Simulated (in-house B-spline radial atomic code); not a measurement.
Successive ionisation energies of lawrencium; each step leads to the configuration of the next row (after the last: [Kr] 4d10 4f14 5s2 5p1). Dirac energy differences include first-order Breit, QED and recoil terms. NIST's values go from ground level to ground level; the uncertainty of those that are theory runs from under 0.1 % in few-electron ions to several per cent in heavy many-electron ones. Computed with an all-electron radial atomic-structure program (B-spline basis): Dirac-Hartree-Fock, average of the configuration, finite nuclei.

```csv
ion,configuration,ionisation energy (eV),tabulated value (eV),tabulated kind,computed minus tabulated (eV),highest orbital,largest mean radius (bohr)
Lr28+,[Xe] 4f14 5d7,860.3,852,tabulated theory,8.3,5d5/2,0.63373
Lr29+,[Xe] 4f14 5d6,896.5,888,tabulated theory,8.5,5d5/2,0.62901
Lr30+,[Xe] 4f14 5d5,933.1,922,tabulated theory,11.1,5d5/2,0.6244
Lr31+,[Xe] 4f14 5d4,970.1,985,tabulated theory,-14.9,5d5/2,0.61987
Lr32+,[Xe] 4f14 5d3,1007.4,1020,tabulated theory,-12.6,5d5/2,0.61544
Lr33+,[Xe] 4f14 5d2,1045.2,1061,tabulated theory,-15.8,5d5/2,0.61109
Lr34+,[Xe] 4f14 5d1,1083.3,1098,tabulated theory,-14.7,5d5/2,0.60682
Lr35+,[Xe] 4f14,1323.7,1280,tabulated theory,43.7,5p3/2,0.57073
Lr36+,[Kr] 4d10 4f14 5s2 5p5,1364.8,1320,tabulated theory,44.8,5p3/2,0.56714
Lr37+,[Kr] 4d10 4f14 5s2 5p4,1406.3,1360,tabulated theory,46.3,5p3/2,0.564
Lr38+,[Kr] 4d10 4f14 5s2 5p3,1448.1,1410,tabulated theory,38.1,5p3/2,0.56092
Lr39+,[Kr] 4d10 4f14 5s2 5p2,1490.2,1570,tabulated theory,-79.8,5p3/2,0.55788
```

Where a p, d or f electron is removed, the computed value is a mean over both j, so it misses the tabulated one by a part of the spin-orbit splitting; averaging over terms and missing correlation add to the gap, relatively most at low charge.

Time and hardware: 13 timed runs behind this took 0.88 to 1.9 s of wall time each (median 1.1 s), on one thread (processor not recorded).
